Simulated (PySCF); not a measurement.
Isomers C$_{7}$H$_{9}$F:

A. SMILES C=C[C@@H]1C=C(C)[C@@H]1F
B. SMILES C=C[C@](C)(F)C#CC
C. SMILES CC1=CC=C[C@]1(C)F
D. `C(=C\C#CCC)/CF`

Spectrum 1. 1H NMR (500 MHz, computed): δ 6.49 (m, 1H), 6.35 (m, 1H), 5.95 (m, 1H), 2.10 (s, 3H), 1.43 (m, 3H). 13C{1H} NMR (computed): δ 160.3 (C), 147.5 (CH), 139.4 (CH), 132.0 (CH), 104.9 (C), 23.7 (CH3), 14.8 (CH3).

Spectrum 2. 1H NMR (500 MHz, computed): δ 6.02 (m, 1H), 5.82 (m, 1H), 5.46 (m, 1H), 2.05 (s, 3H), 1.63 (m, 3H). 13C{1H} NMR (computed): δ 148.5 (CH), 118.4 (CH2), 92.2 (C), 90.3 (C), 84.4 (C), 32.2 (CH3), 4.7 (CH3).

Spectrum 3. 1H NMR (500 MHz, computed): δ 6.12 (m, 1H), 6.11 (m, 1H), 5.41 (m, 2H), 2.53 (q, 2H), 1.24 (t, 3H). 13C{1H} NMR (computed): δ 145.8 (CH), 115.8 (CH), 104.1 (C), 86.8 (CH2), 85.4 (C), 17.2 (CH3), 16.5 (CH2).

Spectrum 4. 1H NMR (500 MHz, computed): δ 6.26 (m, 1H), 6.10 (m, 1H), 5.47 (m, 1H), 5.40 (m, 1H), 5.32 (m, 1H), 3.36 (m, 1H), 1.96 (s, 3H). 13C{1H} NMR (computed): δ 157.7 (C), 148.1 (CH), 144.6 (CH), 122.9 (CH2), 93.3 (CH), 56.8 (CH), 16.4 (CH3).

All values are calculated (PySCF 2.14.0 with density-fitted response routines): GFN2-xTB structure, σ from GIAO-PBE0/pcSseg-1. One conformer, no solvent model, averaged over atoms made equivalent by symmetry, fast rotation or ring inversion, non-relativistic Hamiltonian.

Referencing at the same level of theory: TMS for 1H (σref 31.72), 13C (σref 186.93). Splittings of carbon signals by F and P are missing where no couplings were computed. Where no couplings were computed, multiplicities follow the n + 1 count of equivalent neighbours, and m marks all less simple cases (inequivalent or close neighbours, rings, F or P nearby). Shifts are as computed. Against solution values, carbons near 30 ppm lie about +3 ppm off and those near 130 ppm about +5 ppm. Of 1309 compounds with measured shifts, 239 miss one by over three times the rms of a fit or turn the order of signals round; such compounds aren't used in these exercises.

Which spectrum belongs to which compound?

Results:

1–C, 2–B, 3–D, 4–A.

- Spectrum 1 (C): 7 13C signals; δC 160.3 is a fully substituted alkene carbon; δC 147.5 is an alkene CH.
- Spectrum 2 (B): 7 13C signals; δC 148.5 is an alkene CH; δC 118.4 is a terminal =CH2 carbon.
- Spectrum 3 (D): 7 13C signals; δC 145.8 is an alkene CH; δC 115.8 is an alkene CH.
- Spectrum 4 (A): 7 13C signals; δC 157.7 is a fully substituted alkene carbon; δC 148.1 is an alkene CH.

Time and hardware: 4 timed runs behind this (PBE0/pcSseg-1 NMR shielding; inputs of 17 atoms) needed 26 to 57 s of wall time each, on one thread of various Arm Neoverse processors. The hosts were shared with other jobs.
